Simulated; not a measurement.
All-electron atom: Am41+ in [Kr] 4d10 4f8 (the NIST ground configuration). Method: scalar-relativistic Kohn-Sham, LDA (Slater exchange, VWN5 correlation), spin-polarised, spherical densities, finite nucleus; open shells are filled with parallel spins first (spin-orbit coupling, left out, can overturn this in heavy ions); Fermi nuclear charge, rms radius 5.9048 fm; computed with a radial shooting solver on a logarithmic mesh with Libxc functionals.

Normalised radial functions P(r) = r R(r), r in bohr:

| r | 4p down | 4d down |
|---|---|---|
| 0.0005973 | 0.0058 | 0.0000 |
| 0.0007593 | 0.0085 | 0.0000 |
| 0.0009653 | 0.0124 | 0.0001 |
| 0.001227 | 0.0182 | 0.0001 |
| 0.00156 | 0.0265 | 0.0002 |
| 0.001983 | 0.0387 | 0.0004 |
| 0.002521 | 0.0563 | 0.0008 |
| 0.003205 | 0.0815 | 0.0016 |
| 0.004107 | 0.1187 | 0.0030 |
| 0.005221 | 0.1694 | 0.0056 |
| 0.006637 | 0.2386 | 0.0105 |
| 0.008437 | 0.3305 | 0.0194 |
| 0.01073 | 0.4469 | 0.0355 |
| 0.01363 | 0.5848 | 0.0638 |
| 0.01733 | 0.7311 | 0.1124 |
| 0.02204 | 0.8567 | 0.1927 |
| 0.02801 | 0.9114 | 0.3183 |
| 0.03561 | 0.8264 | 0.5010 |
| 0.04527 | 0.5345 | 0.7401 |
| 0.05755 | 0.0161 | 1.0043 |
| 0.07316 | -0.6347 | 1.2110 |
| 0.093 | -1.1668 | 1.2215 |
| 0.1182 | -1.2298 | 0.8829 |
| 0.1503 | -0.5898 | 0.1344 |
| 0.1926 | 0.6339 | -0.8976 |
| 0.2448 | 1.7343 | -1.7382 |
| 0.3113 | 2.1036 | -2.0099 |
| 0.3957 | 1.6449 | -1.6311 |
| 0.503 | 0.8575 | -0.9328 |
| 0.6395 | 0.2845 | -0.3567 |
| 0.8129 | 0.0548 | -0.0833 |
| 1.033 | 0.0054 | -0.0105 |

4p down: eigenvalue -2640.5 eV, 2 radial nodes at r = 0.0579, 0.171 bohr, <r> = 0.315 bohr, 90 % of the charge inside 0.452 bohr. 4d down: eigenvalue -2267.7 eV, 1 radial node at r = 0.156 bohr, <r> = 0.320 bohr, 90 % of the charge inside 0.468 bohr.

The calculation behind this took 0.19 s of wall time on one thread (processor not recorded).
